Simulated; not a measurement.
The thulium ion Tm+, 68 electrons, occupied as [Xe] 4f13 6s1. Method: Dirac Kohn-Sham, BLYP, spin-unpolarised, spherical densities, point nucleus; open shells fill j = l - 1/2 first; computed with a radial shooting solver on a logarithmic mesh with Libxc functionals.

Normalised radial functions P(r) = r R(r) (large component), r in bohr:

```
   r/bohr * 4d5/2, o 5p1/2, + 5d5/2 (the largest magnitude, 1.43, reaches the edge; | marks zero, & curves that meet)
 0.002478                             &
 0.003385                             &
 0.004588                             &
 0.006218                             &o
 0.008495                             &o
  0.01151                             & o
   0.0156                             & o
  0.02132                             +* o
  0.02889                             + * o
  0.03947                             |+ *o
  0.05349                             |+  o *
  0.07249                             |o+       *
  0.09904                          o  |  +          *
   0.1342                       o     |  +            *
   0.1819                        o    | +        *
   0.2485                            &|o
   0.3368            *             +  |       o
   0.4565  *                      +   |       o
   0.6236    *                      +o|
   0.8451              * o            |  +
    1.145           o           *     |      +
    1.565             o             * |          +
    2.121                    o        *          +
    2.874                          o  *         +
    3.926                            o*      +
    5.321                             &   +
    7.212                             & +
    9.853                             &
```

4d5/2: eigenvalue -174.24 eV, 1 radial node at r = 0.243 bohr, <r> = 0.577 bohr, 90 % of the charge inside 0.868 bohr. 5p1/2: eigenvalue -37.527 eV, 3 radial nodes at r = 0.0812, 0.241, 0.608 bohr, <r> = 1.39 bohr, 90 % of the charge inside 2.06 bohr. 5d5/2 (empty): eigenvalue -6.448 eV, 2 radial nodes at r = 0.235, 0.723 bohr, <r> = 2.86 bohr, 90 % of the charge inside 4.66 bohr.

The run behind this took 0.25 s of wall time on one thread (processor not recorded).
